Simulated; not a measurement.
Species: the francium ion Fr76+. Configuration: [Ne] 3s1.

Method: non-relativistic Kohn-Sham, exchange-only LDA, spin-polarised, spherical densities, point nucleus; open shells are filled with parallel spins first (spin-orbit coupling, left out, can overturn this in heavy ions); relativity is left out, which matters for an element this heavy; computed with a radial shooting solver on a logarithmic mesh with Libxc functionals.

Energy parts (hartree):
| part | energy |
|---|---|
| total | -14726.6395 |
| kinetic | 14726.6395 |
| electron-nucleus | -30266.5183 |
| Hartree | 952.6929 |
| exchange | -139.4536 |

Orbitals (lengths in bohr, moments of r in powers of bohr; r(max) is where P^2 peaks):
| orbital | occ. | eigenvalue (hartree) | r(max) | <r> |
|---|---|---|---|---|
| 1s up | 1 | -3546.571 | 0.01155 | 0.01739 |
| 1s down | 1 | -3546.382 | 0.01155 | 0.01739 |
| 2s up | 1 | -809.4222 | 0.06209 | 0.07186 |
| 2s down | 1 | -809.1992 | 0.06209 | 0.07183 |
| 2p up | 3 | -793.9252 | 0.04801 | 0.06055 |
| 2p down | 3 | -793.7400 | 0.04801 | 0.06053 |
| 3s up | 1 | -345.8611 | 0.1598 | 0.1663 |
| 3s down | 0 | -344.3485 | 0.1596 | 0.1662 |

The highest occupied level is 3s up at -9411.4 eV. The density falls to 0.001 e/bohr^3 at r = 0.45 bohr. Virial ratio -V/T = 2.00000. Spin moment in Bohr magnetons: 1. The spin density at the nucleus is 6628 e/bohr^3 (1s 13, 2s -9, 3s 6624). The electron density at the nucleus is 4.681e+05 e/bohr^3.

Cost: the run behind this needed 0.14 s of wall time on one thread (processor not recorded).
